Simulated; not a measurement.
The multiplicity was assumed; other spin states weren't computed.

B3LYP has the VWN-RPA correlation part, as in Gaussian. 

**Cu2(HCO2)4 (charge 0, multiplicity 3)**

Level of theory: the program with B3LYP-D3(BJ)/def2-TZVP // r2SCAN-D4/def2-SVP.

| Item | Value |
|---|---|
| highest occupied spin orbital | -7.42 eV |
| dipole moment | 0.00 D |
| total energy | -4038.3065 Ha |
| cost | roughly 3 core-minutes |

Bond lengths (Å): Cu1–Cu2 2.469, Cu1–O3 1.967, Cu1–O7 1.967, Cu1–O11 1.967, Cu1–O15 1.967, Cu2–O4 1.967, Cu2–O8 1.967, Cu2–O12 1.967, Cu2–O16 1.967, O3–C5 1.259, O4–C5 1.259, C5–H6 1.112, O7–C9 1.259, O8–C9 1.259, C9–H10 1.112, O11–C13 1.259, O12–C13 1.259, C13–H14 1.112, O15–C17 1.259, O16–C17 1.259, C17–H18 1.112. Bond angles (°): Cu2–Cu1–O3 87.0, Cu2–Cu1–O7 87.0, Cu2–Cu1–O11 87.0, Cu2–Cu1–O15 87.0, O3–Cu1–O7 89.8, O3–Cu1–O11 174.0, O3–Cu1–O15 89.8, O7–Cu1–O11 89.9, O7–Cu1–O15 173.9, O11–Cu1–O15 89.8, Cu1–Cu2–O4 87.0, Cu1–Cu2–O8 87.0, Cu1–Cu2–O12 87.0, Cu1–Cu2–O16 87.0, O4–Cu2–O8 89.8, O4–Cu2–O12 173.9, O4–Cu2–O16 89.8, O8–Cu2–O12 89.9, O8–Cu2–O16 174.0, O12–Cu2–O16 89.8, Cu1–O3–C5 119.1, Cu2–O4–C5 119.2, O3–C5–O4 127.7, O3–C5–H6 116.1, O4–C5–H6 116.1, Cu1–O7–C9 119.2, Cu2–O8–C9 119.1, O7–C9–O8 127.7, O7–C9–H10 116.1, O8–C9–H10 116.1, Cu1–O11–C13 119.1, Cu2–O12–C13 119.2, O11–C13–O12 127.7, O11–C13–H14 116.1, O12–C13–H14 116.1, Cu1–O15–C17 119.2, Cu2–O16–C17 119.1, O15–C17–O16 127.7, O15–C17–H18 116.1, O16–C17–H18 116.1.
Charge 0, spin multiplicity 3.
